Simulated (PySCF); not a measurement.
Members of one family of related compounds. Level of theory: PySCF, TDDFT CAM-B3LYP/def2-SVPD, vertical, gas phase, core orbitals frozen in the response. Geometries: PBE0-D3(BJ)/def2-SVP; one conformer of each isolated species. Triplets are in the Tamm–Dancoff approximation. 'Strongest' means the level of largest summed f among the lowest 10 singlets; it needn't be the same kind of state in each. Atoms past krypton carry core potentials; spin–orbit coupling is left out.

Task: Rank by computed HOMO–LUMO gap, lowest first.
A. B(H2O)F3 (`O->B(F)(F)F`)
B. B(TeMe2)F3 (`C[Te](C)->B(F)(F)F`)
C. B(SeMe2)F3 (`C[Se](C)->B(F)(F)F`)
D. B(py)F3 (`FB(F)(F)<-n1ccccc1`)
E. B(NH2Me)F3 (`CN->B(F)(F)F`)
F. B(THF)F3 (`FB(F)(F)<-O1CCCC1`)

Result: B (8.07 eV), D (8.87 eV), C (9.56 eV), F (11.58 eV), E (12.04 eV), A (12.45 eV).

| SMILES | gap (eV) | LUMO (eV) | first f ≥ 0.01 (nm) | α (au) | T1 (eV) | f (strongest) | S1 mainly |
| --- | --- | --- | --- | --- | --- | --- | --- |
| C[Te](C)->B(F)(F)F | 8.07 | -0.15 | 221 | 82.9 | 4.10 | 0.26 | H→L (92%) |
| FB(F)(F)<-n1ccccc1 | 8.87 | -1.30 | 224 | 76.0 | 4.30 | 0.66 | H→L (82%) |
| C[Se](C)->B(F)(F)F | 9.56 | 0.47 | 181 | 68.9 | 5.46 | 0.22 | H→L (87%) |
| FB(F)(F)<-O1CCCC1 | 11.58 | 0.82 | 125 | 63.9 | 8.45 | 0.08 | H→L (88%) |
| CN->B(F)(F)F | 12.04 | 0.46 | 141 | 38.3 | 8.49 | 0.08 | H→L (95%) |
| O->B(F)(F)F | 12.45 | -0.15 | 137 | 24.3 | 8.64 | 0.06 | H-1→L (86%) |

H and L stand for HOMO and LUMO.

Run times: 6 timed runs behind this (TDDFT CAM-B3LYP/def2-SVPD; inputs of 7 to 17 atoms) needed 9.9 s to 1.8 min of wall time each (median 68 s), on one thread of Arm Neoverse V1 or Arm Neoverse V2 (where recorded). Some hosts were shared with other jobs.
